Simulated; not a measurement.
Species: Sg XVI. Configuration: [Rn] 5f5.

Method: non-relativistic Kohn-Sham, LB94 model potential, spin-polarised, spherical densities, point nucleus; open shells are filled with parallel spins first (spin-orbit coupling, left out, can overturn this in heavy ions); relativity is left out, which matters for an element this heavy; computed with a radial shooting solver on a logarithmic mesh with Libxc functionals.

Energy parts (hartree):
| part | energy |
|---|---|
| kinetic | 35898.0263 |
| electron-nucleus | -84001.7749 |
| Hartree | 12790.3482 |
(The LB94 potential has no energy functional, so no total or exchange-correlation energy is given.)

Orbitals (lengths in bohr, moments of r in powers of bohr):
[
 {"orbital": "1s down", "occ.": "1", "eigenvalue (hartree)": "-4976.869", "<1/r>": "105.5", "<r^4>": "1.845e-07"},
 {"orbital": "1s up", "occ.": "1", "eigenvalue (hartree)": "-4976.869", "<1/r>": "105.5", "<r^4>": "1.845e-07"},
 {"orbital": "2s down", "occ.": "1", "eigenvalue (hartree)": "-899.6323", "<1/r>": "25.17", "<r^4>": "0.00002819"},
 {"orbital": "2s up", "occ.": "1", "eigenvalue (hartree)": "-899.6290", "<1/r>": "25.17", "<r^4>": "0.00002819"},
 {"orbital": "2p down", "occ.": "3", "eigenvalue (hartree)": "-875.2157", "<1/r>": "25.24", "<r^4>": "0.00001732"},
 {"orbital": "2p up", "occ.": "3", "eigenvalue (hartree)": "-875.2133", "<1/r>": "25.24", "<r^4>": "0.00001732"},
 {"orbital": "3s up", "occ.": "1", "eigenvalue (hartree)": "-247.4436", "<1/r>": "10.04", "<r^4>": "0.0008649"},
 {"orbital": "3s down", "occ.": "1", "eigenvalue (hartree)": "-247.4070", "<1/r>": "10.04", "<r^4>": "0.0008646"},
 {"orbital": "3p up", "occ.": "3", "eigenvalue (hartree)": "-235.0401", "<1/r>": "10.02", "<r^4>": "0.0007389"},
 {"orbital": "3p down", "occ.": "3", "eigenvalue (hartree)": "-235.0092", "<1/r>": "10.02", "<r^4>": "0.0007386"},
 {"orbital": "3d up", "occ.": "5", "eigenvalue (hartree)": "-211.7621", "<1/r>": "9.989", "<r^4>": "0.0004574"},
 {"orbital": "3d down", "occ.": "5", "eigenvalue (hartree)": "-211.7452", "<1/r>": "9.990", "<r^4>": "0.0004572"},
 {"orbital": "4s up", "occ.": "1", "eigenvalue (hartree)": "-76.66168", "<1/r>": "4.677", "<r^4>": "0.01498"},
 {"orbital": "4s down", "occ.": "1", "eigenvalue (hartree)": "-76.65603", "<1/r>": "4.675", "<r^4>": "0.01500"},
 {"orbital": "4p up", "occ.": "3", "eigenvalue (hartree)": "-70.61918", "<1/r>": "4.614", "<r^4>": "0.01492"},
 {"orbital": "4p down", "occ.": "3", "eigenvalue (hartree)": "-70.61061", "<1/r>": "4.611", "<r^4>": "0.01494"},
 {"orbital": "4d up", "occ.": "5", "eigenvalue (hartree)": "-59.26446", "<1/r>": "4.490", "<r^4>": "0.01434"},
 {"orbital": "4d down", "occ.": "5", "eigenvalue (hartree)": "-59.24762", "<1/r>": "4.487", "<r^4>": "0.01435"},
 {"orbital": "4f up", "occ.": "7", "eigenvalue (hartree)": "-43.35486", "<1/r>": "4.309", "<r^4>": "0.01194"},
 {"orbital": "4f down", "occ.": "7", "eigenvalue (hartree)": "-43.32103", "<1/r>": "4.307", "<r^4>": "0.01196"},
 {"orbital": "5s up", "occ.": "1", "eigenvalue (hartree)": "-26.64206", "<1/r>": "2.320", "<r^4>": "0.2078"},
 {"orbital": "5s down", "occ.": "1", "eigenvalue (hartree)": "-26.54889", "<1/r>": "2.327", "<r^4>": "0.2063"},
 {"orbital": "5p up", "occ.": "3", "eigenvalue (hartree)": "-24.03530", "<1/r>": "2.245", "<r^4>": "0.2320"},
 {"orbital": "5p down", "occ.": "3", "eigenvalue (hartree)": "-23.93685", "<1/r>": "2.253", "<r^4>": "0.2301"},
 {"orbital": "5d up", "occ.": "5", "eigenvalue (hartree)": "-19.30406", "<1/r>": "2.090", "<r^4>": "0.2962"},
 {"orbital": "5d down", "occ.": "5", "eigenvalue (hartree)": "-19.19590", "<1/r>": "2.098", "<r^4>": "0.2935"},
 {"orbital": "5f up", "occ.": "5", "eigenvalue (hartree)": "-13.24916", "<1/r>": "1.819", "<r^4>": "0.4860"},
 {"orbital": "5f down", "occ.": "0", "eigenvalue (hartree)": "-13.12962", "<1/r>": "1.828", "<r^4>": "0.4826"},
 {"orbital": "6s up", "occ.": "1", "eigenvalue (hartree)": "-11.81686", "<1/r>": "1.207", "<r^4>": "2.444"},
 {"orbital": "6s down", "occ.": "1", "eigenvalue (hartree)": "-11.70256", "<1/r>": "1.199", "<r^4>": "2.495"},
 {"orbital": "6p up", "occ.": "3", "eigenvalue (hartree)": "-10.77119", "<1/r>": "1.149", "<r^4>": "2.945"},
 {"orbital": "6p down", "occ.": "3", "eigenvalue (hartree)": "-10.66765", "<1/r>": "1.140", "<r^4>": "3.015"}
]

The highest occupied level is 6p down at -290.28 eV. The configuration is held as typed, so some empty levels lie below it. The electron density at the nucleus is 8.642e+05 e/bohr^3. The spin density at the nucleus is -0.399 e/bohr^3 (1s 0.010, 2s 0.037, 3s -2.838, 4s 4.177, 5s -6.234, 6s 4.449). For comparison, the ionisation energy in NIST's Atomic Spectra Database is 339 eV (theoretical). In exact Kohn-Sham theory the highest level is minus the ionisation energy, but local and semilocal functionals leave it too shallow, through self-interaction and a potential that decays too fast; potentials with the right tail come closer. Spin moment in Bohr magnetons: 5.

Timing: the calculation behind this took 0.32 s (wall time) on one thread (processor not recorded).
